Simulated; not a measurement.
Reaction (redistribution): `C[B](F)[SbH][Cl]` + `[SiH3][GeH3]` → `C[B](F)[GeH3]` + `[SiH3][SbH][Cl]`

Calculated with an electronic-structure code (gas phase, PBE0-D4/def2-TZVP geometries, no zero-point term in ΔE). CBS: MP2 limit from def2 TZ/QZ plus the TZ coupled-cluster correction, frozen cores. Functionals use def2-TZVPP. HSE06 is defined as in plane-wave codes. def2 core potentials past Kr. For Ge, Sb outer-core shells are correlated without core-valence functions, which leaves a few kJ/mol of doubt a bond. Scalar relativity is left out up to krypton. One conformer a species, not always the lowest.

```json
{"level": "BLYP-D4", "ΔE (eV)": "0.02"}
{"level": "r2SCAN0-D4", "ΔE (eV)": "0.04"}
{"level": "HSE06-D4", "ΔE (eV)": "0.03"}
{"level": "ωB97X-V", "ΔE (eV)": "0.04"}
{"level": "PBE-QIDH", "ΔE (eV)": "0.04"}
{"level": "HSE06", "ΔE (eV)": "0.02"}
{"level": "HF/def2-SVP", "ΔE (eV)": "0.03"}
{"level": "MP2/def2-TZVPP", "ΔE (eV)": "0.06"}
```

**Question.** What does CCSD(T)/CBS give? (An estimate is asked.)

**Answer.** Computed: +0.03 eV. The listed levels differ from it by -0.01, 0.01, 0.00, 0.01, 0.01, -0.01, 0.00, 0.03 eV.

Largest T1 diagnostic among the species: 0.013.

Leaving LDA and LC-ωPBE aside and taking each functional with its dispersion term where it has one, the values, not all of them listed here, spread over 0.02 eV, from BLYP-D4 to r2SCAN-D4. At CCSD(T), def2-SVP lies +0.04 eV from the extrapolated value and def2-TZVPP +0.03 eV.

CCSD(T)/CBS has its own doubt, a few kJ/mol and more with outer-core shells, so smaller differences from it don't rank the levels.

Wall-clock times of runs on species here (7 to 10 atoms): BLYP-D4/def2-TZVPP single point (4 runs), 0.7 to 1.5 s each; r2SCAN-D4/def2-TZVPP single point (4 runs), 1.4 to 3.1 s each; wB97X-V/def2-TZVPP single point (4 runs), 2.4 to 5.5 s each; PBE0-D4/def2-TZVP vibrational analysis (4 runs), 26 s to 2 min each. They ran on 2 to 4 threads of AMD EPYC 9R45 (where recorded). Some hosts were shared with other jobs. The program was a development build.
